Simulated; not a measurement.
Isolated molecules relaxed with PBE0-D4/def2-TZVP; ΔE leaves out vibrations. CBS: MP2 limit from def2 TZ/QZ plus the TZ coupled-cluster correction, frozen cores. DFT in def2-TZVPP. B3LYP here is the variant with VWN-RPA as its local correlation; programs differ in this. Scalar relativity is left out up to krypton. Each species was taken in one conformer, which may not be the lowest.

`[BH2][AlH][O][SiH2]C` + `[SH][Zn][Cl]` → `C[S][Zn][Cl]` + `[BH2][AlH][O][SiH3]`  (substitution at a C–Si bond)

Q: Is it downhill or uphill in electronic energy at CCSD(T)/CBS, and by how much? (An estimate is asked.)

A: The calculation gave: Uphill: ΔE = +73.4 kJ/mol.

Q: What do these levels give: B3LYP-D4, ωB97X-V, ωB97M-V, PBE0, HF/def2-QZVPP, MP2/CBS(def2)? (Estimate.)

A: The calculation gave: B3LYP-D4 69.9, ωB97X-V 72.0, ωB97M-V 75.4, PBE0 72.5, HF/def2-QZVPP 70.8, MP2/CBS(def2) 73.0 kJ/mol.

Largest T1 diagnostic among the species: 0.014.

In def2-TZVPP, CCSD(T) changes the Hartree–Fock value by +3.5 kJ/mol (the triples alone add −0.8 kJ/mol) and MP2 changes it by +3.1 kJ/mol. From PBE to PBE0 (25 % exact exchange), in def2-TZVPP and without D4, ΔE moves by +3.1 kJ/mol.

Wall times of runs on species here (4 to 13 atoms): PBE0-D4/def2-TZVPP single point (4 runs), 1.2 to 3.9 s each; CCSD(T)/def2-TZVPP single point (2 runs), 81 s to 2.1 min each. They ran on 2 to 4 threads of various Arm Neoverse and Intel Xeon processors. The hosts were shared with other jobs. The program was a development build.
